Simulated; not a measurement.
The same ligand exchange along the group Al, Ga, In.

Calculated with an electronic-structure code (gas phase, PBE0-D4/def2-TZVP geometries, no zero-point term in ΔE). CCSD(T)/CBS adds triple-zeta CCSD(T) − MP2 to the extrapolated MP2 energy (def2 sets, frozen cores). This one scheme is used for every species. DFT in def2-TZVPP. Elements past krypton have def2 core potentials. For Ga, In outer-core shells are correlated without core-valence functions, which leaves a few kJ/mol of doubt a bond. Scalar relativity is left out up to krypton. One conformer a species, not always the lowest.

| reaction | MP2/CBS(def2) (kJ/mol) | ωB97X-V (kJ/mol) | PBE-D4 (kJ/mol) |
| --- | --- | --- | --- |
| `[AlH2][SiH2][SiH3]` + `NCN` → `NCN[SiH3]` + `[AlH2][SiH3]` | -39 | -33 | -14 |
| `[SiH3][SiH2][GaH2]` + `NCN` → `NCN[SiH3]` + `[SiH3][GaH2]` | -39 | -33 | -15 |
| `[SiH3][SiH2][InH2]` + `NCN` → `NCN[SiH3]` + `[SiH3][InH2]` | -38 | -33 | -15 |

Question: Give the CCSD(T)/CBS values in the same order. (Best estimate.)

Answer: the program gave: -33, -33, -32 kJ/mol.

Largest T1 diagnostic: 0.014, for `[SiH3][SiH2][InH2]`.

Wall times of runs on species here (7 to 12 atoms): PBE-D4/def2-TZVPP single point (8 runs), 1.3 to 3.7 s each on 2 to 4 threads; PBE0-D4/def2-TZVP vibrational analysis (7 runs), 37 s to 3.1 min each on 2 threads. They ran on various Arm Neoverse and Intel Xeon processors (where recorded). Some hosts were shared, and the program was a development build.
